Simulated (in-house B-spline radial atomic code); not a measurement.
Ionisation energies along the 86-electron series, configuration [Xe] 4f14 5d10 5f6 6s2, as differences of self-consistent energies. NIST's values go from ground level to ground level; the uncertainty of those that are theory runs from under 0.1 % in few-electron ions to several per cent in heavy many-electron ones. Computed with a radial B-spline atomic code at the basis-set limit: non-relativistic Hartree-Fock, average of the configuration, point nuclei.

For ions that NIST doesn't list, the configuration is carried over from the isoelectronic series.

This level leaves out relativity, spin-orbit splitting included, which matters for heavy ions.

| ion | configuration after | ionisation energy (eV) | IE/(q+1)² (eV) |
| --- | --- | --- | --- |
| Cn26+ | [Xe] 4f14 5d10 5f5 6s2 | 714.8 | 0.98052 |
| Fl28+ | [Xe] 4f14 5d10 5f5 6s2 | 806.4 | 0.95888 |
| Mc29+ | [Xe] 4f14 5d10 5f5 6s2 | ? | ? |
| Lv30+ | [Xe] 4f14 5d10 5f5 6s2 | 902.7 | 0.93931 |
| Ts31+ | [Xe] 4f14 5d10 5f5 6s2 | ? | ? |
| Og32+ | [Xe] 4f14 5d10 5f5 6s2 | 1003.5 | 0.92152 |

(1) Fill in the row of Mc29+.

(2) Fill in the row of Ts31+.

Results:

(1) ionisation energy (eV): 854.0; IE/(q+1)² (eV): 0.94886.

(2) ionisation energy (eV): 952.5; IE/(q+1)² (eV): 0.93021.

Cost: 12 timed runs behind this took 0.07 to 0.27 s of wall time each (median 0.11 s), on one thread (processor not recorded).
